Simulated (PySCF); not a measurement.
2-methylbut-1-ene (C₅H₁₀), SMILES C=C(CC)C. Atoms are numbered in the order given.

```xyz
15

C     -0.9275    -1.4646     0.5735
C     -0.5059    -0.2424     0.2284
C     -1.3876     0.7205    -0.5110
C      0.8830     0.2355     0.5655
C      1.7571     0.5179    -0.6536
H     -1.9360    -1.8116     0.3304
H     -0.2775    -2.1589     1.1139
H     -1.4757     1.6731     0.0386
H     -0.9712     0.9681    -1.5014
H     -2.3974     0.3144    -0.6617
H      0.8032     1.1570     1.1714
H      1.3749    -0.5140     1.2053
H      2.7674     0.8303    -0.3490
H      1.8560    -0.3806    -1.2825
H      1.3421     1.3210    -1.2817
```
Charge 0, spin multiplicity 1.

Geometry: PBE0-D3(BJ)/def2-SVP. Other conformers were not sampled.

Method: M06-2X/def2-TZVP in PySCF.

ESP charges are fitted to the potential on shells at 1.4 to 2.0 van der Waals radii. Atomic charges (e):

```tsv
atom	IAO	Löwdin	meta-Löwdin	ESP fit	Mulliken
C1	-0.34	-0.20	-0.29	-0.77	-0.31
C2	0.04	-0.24	0.05	0.33	0.08
C3	-0.41	-0.27	-0.33	-0.57	-0.46
C4	-0.25	-0.26	-0.19	0.05	-0.26
C5	-0.41	-0.31	-0.32	-0.21	-0.43
H6	0.14	0.12	0.11	0.26	0.12
H7	0.14	0.12	0.11	0.24	0.12
H8	0.14	0.13	0.11	0.15	0.15
H9	0.14	0.13	0.11	0.16	0.16
H10	0.14	0.13	0.11	0.16	0.14
H11	0.13	0.14	0.10	0.01	0.14
H12	0.13	0.14	0.10	0.01	0.13
H13	0.14	0.12	0.11	0.06	0.14
H14	0.14	0.12	0.11	0.06	0.15
H15	0.13	0.12	0.10	0.05	0.14
```

**Question.** Give the Mayer and Wiberg (Löwdin basis) orders of the bonds. (An estimate is asked for; the answer gives what the named calculation found.)

**Answer.** 
```csv
bond,Mayer,Wiberg
C1–C2,1.88,2.05
C2–C3,0.94,1.23
C2–C4,0.95,1.16
C4–C5,0.92,1.28
C1–H6,0.97,0.89
C1–H7,0.97,0.89
C3–H8,0.96,0.89
C3–H9,0.97,0.89
C3–H10,0.98,0.89
C4–H11,0.98,0.83
C4–H12,0.99,0.83
C5–H13,0.97,0.91
C5–H14,0.97,0.91
C5–H15,0.98,0.90
```
